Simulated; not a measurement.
Trial structure: AlH5, start shape: pentagonal planar.

```xyz
6

Al     0.0000     0.0000     0.0000
H      1.5608     0.0000     0.0000
H      0.4823     1.4844     0.0000
H     -1.2627     0.9174     0.0000
H     -1.2627    -0.9174     0.0000
H      0.4823    -1.4844     0.0000
```
Charge 0, spin multiplicity 1.

Method: frozen-core CCSD(T)/def2-TZVP, restricted as run.

The run did not converge; its last values are not results. Cause: geometry relaxation stalled after 79 steps at max|allowed force component| = 9.74e1 eV/Å: a line search along the steepest descent rejected every trial down to a displacement of 9.8e-6 Å, where the energy changed by +5.07e0 eV against the -1.73e-3 eV the forces predict. The energy disagrees with the forces at that scale, which further steps cannot mend.

It made 79 energy evaluations.
